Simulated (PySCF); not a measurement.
`[Si@@H]1([AsH2])[C@@H]([SiH2]C)CN1`, C3H12AsNSi2

Geometry:
```
atom   x (Å)   y (Å)   z (Å)
  C1   2.340   1.309   0.607
 Si2   1.765  -0.492   0.450
  C3   0.184  -0.523  -0.578
  C4  -0.541  -1.868  -0.671
  N5  -1.892  -1.378  -0.479
 Si6  -1.461   0.188   0.113
 As7  -2.559   1.901  -1.006
  H8   3.228   1.385   1.225
  H9   1.570   1.931   1.055
 H10   2.580   1.735  -0.363
 H11   1.504  -1.048   1.786
 H12   2.812  -1.302  -0.193
 H13   0.383  -0.141  -1.582
 H14  -0.227  -2.556   0.123
 H15  -0.428  -2.381  -1.631
 H16  -2.621  -2.034  -0.245
 H17  -1.392   0.336   1.589
 H18  -1.701   2.922  -0.316
 H19  -3.554   2.026   0.110
```

Computed, not measured: TDDFT wB97X-D/def2-SVPD circular dichroism and optical rotation, one conformer, gas phase (PySCF 2.14.0). Geometry: GFN2-xTB.

The molecule is flexible and this is one conformer; a measurement averages over conformers. The calculation is non-relativistic, which matters for the atoms heavier than Zn.

Question: Draw the ECD and absorption spectra from the lowest 12 states, each a Gaussian of half-width 0.25 eV at 1/e height.

Answer: 
| E (eV) | λ (nm) | Δε (L mol⁻¹ cm⁻¹) | ε (L mol⁻¹ cm⁻¹) |
| --- | --- | --- | --- |
| 4.89 | 253 | +0.29 | 5.36 |
| 5.04 | 246 | +2.22 | 41.2 |
| 5.19 | 239 | +8.30 | 154 |
| 5.34 | 232 | +15.13 | 281 |
| 5.49 | 226 | +13.44 | 250 |
| 5.64 | 220 | +6.06 | 119 |
| 5.79 | 214 | +2.83 | 128 |
| 5.94 | 209 | +2.77 | 616 |
| 6.09 | 203 | -8.72 | 2140 |
| 6.24 | 199 | -34.17 | 4370 |
| 6.39 | 194 | -36.33 | 5580 |
| 6.54 | 189 | -10.52 | 6280 |
| 6.69 | 185 | -3.90 | 9480 |
| 6.84 | 181 | -23.07 | 15600 |
| 6.99 | 177 | -40.79 | 20500 |
| 7.14 | 174 | -47.13 | 23200 |
| 7.29 | 170 | -41.12 | 22500 |
| 7.44 | 167 | -25.39 | 14800 |

Δε uses R in velocity form, ε uses f in length form. Only the states computed contribute, so the short-wavelength end is incomplete.

Timing: the PySCF run behind this (19 atoms in its input) took 3.5 min on one thread of Intel Xeon Platinum 8375C, with a peak memory of 1.3 GiB. The host was shared with other jobs.
